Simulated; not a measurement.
Start from `[NH2][GeH]([OH])[F]` and change one atom or group to get `C[S][GeH]([NH2])[F]`.

PBE0-D4/def2-TZVP geometries, multiplicity 1. Each molecule was computed in one conformer, which needn't be the lowest.

Scalar relativity is left out up to krypton.

| property | `[NH2][GeH]([OH])[F]` |
| --- | --- |
| HOMO–LUMO gap (B3LYP/def2-TZVPP) / eV | 7.93 |
| HOMO–LUMO gap (ωB97M-V/def2-TZVPP) / eV | 12.62 |
| LUMO energy (ωB97M-V/def2-TZVPP) / eV | 2.06 |
| HOMO energy (B3LYP/def2-TZVPP) / eV | -7.87 |
| size of the dipole moment (B3LYP/def2-TZVPP) / D | 0.91 |
| LUMO energy (PBE/def2-TZVPP) / eV | -0.51 |

**Question.** Give the same properties after the change, and the shifts. (Estimate.)

**Answer.** The calculation gave: 
| property | `C[S][GeH]([NH2])[F]` | shift |
| --- | --- | --- |
| HOMO–LUMO gap (B3LYP/def2-TZVPP) / eV | 6.70 | -1.23 |
| HOMO–LUMO gap (ωB97M-V/def2-TZVPP) / eV | 11.20 | -1.42 |
| LUMO energy (ωB97M-V/def2-TZVPP) / eV | 1.82 | -0.24 |
| HOMO energy (B3LYP/def2-TZVPP) / eV | -6.93 | 0.94 |
| size of the dipole moment (B3LYP/def2-TZVPP) / D | 2.43 | 1.52 |
| LUMO energy (PBE/def2-TZVPP) / eV | -0.87 | -0.36 |

With PBE0 the HOMO rises by 0.97 eV and the LUMO falls by 0.38 eV, so the gap narrows by about 1.35 eV. PBE moves the HOMO by 0.67 eV and ωB97M-V by 1.18 eV. Dipoles are sizes alone; their direction can turn.

B3LYP here is the variant with VWN-RPA as its local correlation; programs differ in this.

Positive LUMOs are unbound, so they and the gaps depend on the basis.

Wall times of runs on species here (8 to 11 atoms): PBE0-D4/def2-TZVPP single point (2 runs), 3.9 to 7.5 s each on 2 threads; B97M-V/def2-TZVPP single point, 12 s on 2 threads; PBE0-D4/def2-TZVP relaxation (2 runs), 27 to 42 s each on 2 threads, plus one NVIDIA H100 GPU for one of the runs; PBE0-D4/def2-TZVP vibrational analysis, 2.5 min on 2 threads. They ran on AMD EPYC 7R13 or Arm Neoverse V1. The hosts and some GPUs were shared, and the program was a development build.
